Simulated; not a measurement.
The numbers below are computed, except where a source is named.
Q: Spin polarisation of the 2p4 shell in neutral oxygen. Start: [He] 2s2 2p(up 2, down 2); electrons of 2p are moved from spin down to spin up, other shells keep equal spins. Level of theory: non-relativistic Kohn-Sham, PBE, spin-polarised, spherical densities, point nucleus (a radial shooting solver on a logarithmic mesh with Libxc functionals). Estimate the energy gained and the exchange splitting at a moment of 2 Bohr magnetons.

A: At moment 2 the spin-polarisation energy is -1.518 eV and the 2p exchange splitting 3.038 eV, that is 1.519 eV per Bohr magneton; E = -I m^2/4 would give I = 1.518 eV.

Time and hardware: two timed runs behind this took 0.08 s of wall time each, on one thread (processor not recorded).
